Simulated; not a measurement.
Problem. The berkelium ion Bk5+ is in [Rn] 5f6. All-electron calculation, scalar-relativistic Kohn-Sham, r2SCAN, spin-polarised, spherical densities, finite nucleus; meta-GGA in the generalised Kohn-Sham scheme; Fermi nuclear charge, rms radius of each element as measured or else 0.836 A^(1/3) + 0.57 fm. Program: a radial shooting solver on a logarithmic mesh with Libxc functionals. Open shells are filled with parallel spins first. One electron is removed from 6s, 5f, 5d, 6p in turn, with full relaxation. Which removal costs least, and what does each cost?

Solution. 5f 75.667 eV; 6p 84.685 eV; 6s 119.42 eV; 5d 195.21 eV. The 5f electron leaves first.

Cost: 5 timed runs behind this needed 0.27 to 0.3 s of wall time each (median 0.28 s), on one thread (processor not recorded).
